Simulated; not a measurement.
Input:

Input:
```yaml
crystal:
  periodic: [false, false, false]
  atoms:
    - {symbol: B, position_ang: [-0.76056541, 0.03976370, -0.37359675]}
    - {symbol: N, position_ang: [0.81995473, -0.02977353, -0.35256987]}
    - {symbol: H, position_ang: [-1.28349963, -0.99381686, 0.11745205]}
    - {symbol: H, position_ang: [-1.19728688, 1.07101962, 0.20357857]}
    - {symbol: H, position_ang: [1.19317879, 0.76624563, 0.16887825]}
    - {symbol: H, position_ang: [1.12701581, -0.85800994, 0.16360611]}
basis:
  gaussian:
    orbitals: def2-TZVP
hamiltonian:
  xc: b3lyp
  dispersion: d3bj
total_charge: -1
magnetization: {spin_polarized: true, initial_magnetization: 1}
relax: {f_tol: 0.002, max_steps: 150}
```

### Question
Predict the final energy.

### Answer
-82.01710 Eh (B3LYP-D3(BJ)/def2-TZVP). The basis has 86 functions.
